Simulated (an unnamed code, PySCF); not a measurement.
HFGeO, singlet, at a GFN2-xTB geometry, with bond 2-1 at 1.8 times its length. Base run: CASSCF(2,4)/cc-pVDZ run with PySCF.

Here is a job for PySCF.
```python
from pyscf import gto, scf, mcscf
import numpy

mol = gto.M(
    atom='''
Ge    0.132529   -0.044643    0.415324
F     0.217432    2.499337   -1.632369
O    -0.621268   -1.108615   -0.761645
H    -0.888072   -2.020633   -0.696667
''',
    basis='cc-pvdz',
    charge=0,
    spin=0,
    verbose=4,
)

mf = scf.RHF(mol)
mf.kernel()
mc = mcscf.CASSCF(mf, 4, 2)
mc.fix_spin_(ss=0.0)
mc.kernel()
occ = numpy.linalg.eigvalsh(mc.fcisolver.make_rdm1(mc.ci, mc.ncas, mc.nelecas))[::-1]
ss = mc.fcisolver.spin_square(mc.ci, mc.ncas, mc.nelecas)[0]
print('natural occupations', occ.round(4), ' <S^2>', round(ss, 4))
```

Programs used: unnamed code, PySCF; a row that names a program was run with it.

Each row names what was changed in the base input (with any setting that the change needs).

| change | ΔE vs base (kcal/mol) | natural occupations | <S^2> of the state |
|---|---|---|---|
| base | 0.000 | 1.54 0.46 0.00 0.00 | 0.00 |
| orbitals = fixed (CASCI); correction = SC-NEVPT2 | (withheld) | (withheld) | 0.00 |
| state_average = 2 states | 0.74 | - | - |
| code = unnamed | 0.005 | - | - |
| code = unnamed; correction = SC-NEVPT2, all electrons | -273.8 | - | - |
| active space = 6 electrons, 7 orbitals | (withheld) | (withheld) | 0.00 |
| active space = 6 electrons, 6 orbitals | (withheld) | (withheld) | 0.00 |
| start = MP2 natural orbitals | 0.072 | 1.53 0.47 0.00 0.00 | 0.00 |
| solver = newton | 0.000 | 1.54 0.46 0.00 0.00 | 0.00 |
| active space = 2 electrons, 3 orbitals | 0.200 | 1.53 0.47 0.00 | 0.00 |
| correction = SC-NEVPT2 | -273.8 | 1.54 0.46 0.00 0.00 | 0.00 |

Problem. Complete the blanks.

Solution. 
- orbitals = fixed (CASCI); correction = SC-NEVPT2, ΔE vs base (kcal/mol): -279.9
- orbitals = fixed (CASCI); correction = SC-NEVPT2, natural occupations: 1.92 0.08 0.00 0.00
- active space = 6 electrons, 7 orbitals, ΔE vs base (kcal/mol): -38.57
- active space = 6 electrons, 7 orbitals, natural occupations: 1.99 1.99 1.71 0.28 0.01 0.01 0.00
- active space = 6 electrons, 6 orbitals, ΔE vs base (kcal/mol): -29.48
- active space = 6 electrons, 6 orbitals, natural occupations: 1.99 1.99 1.77 0.23 0.01 0.01

Active orbitals are taken around the Fermi level unless the row says otherwise; CASSCF can end in different local minima, and two programs can end on different orbitals. State-averaged rows give the lowest state.

The unnamed code warned in this series: the state or the total is in doubt.
